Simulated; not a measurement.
Reactions of H₃InS₂, SMILES `[SH][InH][SH]`.

Computed with an electronic-structure code on PBE0-D4/def2-TZVP structures; ΔE is electronic, products minus reactants. CBS: MP2 limit from def2 TZ/QZ plus the TZ coupled-cluster correction, frozen cores. This one scheme is used for every species, atoms too. DFT in def2-TZVPP. Open shells (•) are unrestricted, without spin–orbit coupling. Spin–orbit coupling would lower the free atoms: a little for Cl, S; strongly for In. def2 core potentials past Kr. Bonds to In are less sure, by a few kJ/mol each and by 10 to 20 or more in all where they break to atoms, as the def2 sets lack core-valence functions. Each species was taken in one conformer, which may not be the lowest.

```csv
reaction,CCSD/CBS(def2) (eV),ωB97X-V (eV),HF/CBS(def2) (eV)
`[SH][InH][SH]` + H₂O → `[OH][InH][SH]` + H₂S,0.65,0.60,0.66
`[SH][InH][SH]` + `[OH]`• → `[SH][In][SH]`• + H₂O,-2.23,-2.10,-1.48
`[SH][InH][SH]` + Cl• → `[SH][In][SH]`• + HCl,-1.42,-1.38,-1.02
`[SH][InH][SH]` + `CSCF` → `[F][In]([SH])[SH]` + `CSC`,-1.46,-1.35,-1.40
`[SH][InH][SH]` → 3 H• + In• + 2 S•,15.47,15.90,10.83
`[SH][InH][SH]` + `O[SiH](F)S` → `[OH][InH][SH]` + `F[SiH](S)S`,1.19,1.16,1.41
`[SH][InH][SH]` + `FBOCF` → `[F][InH][SH]` + `FBOCS`,0.16,0.15,0.32
```

Give the CCSD(T)/CBS values in the same order. (An estimate is asked.)

The calculation gave: 0.64, -2.30, -1.48, -1.46, 15.78, 1.16, 0.14 eV.

Largest T1 diagnostic: 0.018, for `[SH][In][SH]`•.

Wall times of runs on species here (2 to 9 atoms): PBE0-D4/def2-TZVPP single point (15 runs), 0.2 to 6 s each; wB97X-V/def2-TZVPP single point (15 runs), 0.45 to 12 s each; PBE0-D4/def2-TZVP relaxation (15 runs), 0.6 to 63 s each; PBE0-D4/def2-TZVP vibrational analysis (13 runs), 0.8 s to 5.4 min each. They ran on 2 to 4 threads of various AMD EPYC, Arm Neoverse and Intel Xeon processors (where recorded). Some hosts were shared, and the program was a development build.
